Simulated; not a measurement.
Computed with an electronic-structure code on PBE0-D4/def2-TZVP structures; ΔE is electronic, products minus reactants. CCSD(T)/CBS is the MP2 limit (def2-TZVPP, def2-QZVPP) plus CCSD(T) − MP2 in def2-TZVPP, frozen cores. One conformer a species, not always the lowest.

`C[SiH](S)O[SiH3]` → `O[SiH2]SC[SiH3]`  (isomerisation)

```tsv
species	SCS-MP2/def2-QZVPP energy (Eh)
`C[SiH](S)O[SiH3]`	-1093.97212
`O[SiH2]SC[SiH3]`	-1093.90204
```

Work out ΔE.

ΔE = (-1093.90204) − (-1093.97212) = 0.07008 Eh = +44.0 kcal/mol. CCSD(T)/CBS gives +42.9 kcal/mol.

Largest T1 diagnostic among the species: 0.012.

In def2-TZVPP, CCSD(T) changes the Hartree–Fock value by −5.2 kcal/mol (the triples alone add −1.1 kcal/mol) and MP2 changes it by −4.9 kcal/mol. From PBE to PBE0 (25 % exact exchange), in def2-TZVPP and without D4, ΔE moves by +1.9 kcal/mol.

Wall times of runs on species here (13 atoms): PBE0-D4/def2-TZVPP single point (2 runs), 6 to 6.5 s each; CCSD(T)/def2-TZVPP single point (2 runs), 6.6 min each. They ran on 4 threads of Arm Neoverse V1. The hosts were shared with other jobs. The program was a development build.
